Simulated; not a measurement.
C4H7, charge +1, singlet, geometry from GFN2-xTB (a state made from the parent by changing its charge); the program with BLYP/aug-cc-pVDZ.

The input:
Input:
```yaml
crystal:
  periodic: [false, false, false]
  atoms:
    - {symbol: C, position_ang: [-0.35806310, 1.28673292, -0.48156512]}
    - {symbol: C, position_ang: [0.03663746, 0.04105626, -0.01463764]}
    - {symbol: C, position_ang: [1.40039509, -0.20939341, 0.03557924]}
    - {symbol: C, position_ang: [-0.95295165, -0.98253007, 0.41091022]}
    - {symbol: H, position_ang: [-1.40587553, 1.55645384, -0.54321955]}
    - {symbol: H, position_ang: [0.35990748, 2.03330127, -0.79657886]}
    - {symbol: H, position_ang: [1.78267455, -1.15788271, 0.39497854]}
    - {symbol: H, position_ang: [2.12981515, 0.52745213, -0.27606699]}
    - {symbol: H, position_ang: [-1.89859786, -0.53107179, 0.69665079]}
    - {symbol: H, position_ang: [-1.14874285, -1.66645226, -0.41638385]}
    - {symbol: H, position_ang: [-0.57528782, -1.57699481, 1.23889987]}
basis:
  gaussian:
    orbitals: aug-cc-pVDZ
hamiltonian:
  xc: blyp
total_charge: 1
scf: {lower_state_search: light}
```

**Question.** Predict the main parts of the log of this run.

**Answer.** 
```
Functional definition: BLYP
1378 factors; their error is unknown
mean field evaluation 1: about -4230.4529 eV, gradient 8.8e1 eV
mean field evaluation 2: about -4161.7129 eV, gradient 1.5e2 eV
mean field evaluation 4: about -4250.6891 eV, gradient 9.6e0 eV
mean field evaluation 8: about -4250.9357 eV, gradient 2.6e-1 eV
mean field evaluation 16: about -4250.8891 eV, gradient 3.5e-4 eV
mean field -4250.88912964 eV, -156.2172941582 hartree, gradient 4.7e-5 eV, S^2 0.000000; 0 other end points of the search recorded, 0 dependent functions left out
reference -4250.88954290 eV, -156.2173093451 hartree; 15, 15 occupied and 140, 140 virtual orbitals, 1378 factors
Total energy: -4250.88954290 eV, -156.2173093451 hartree
```
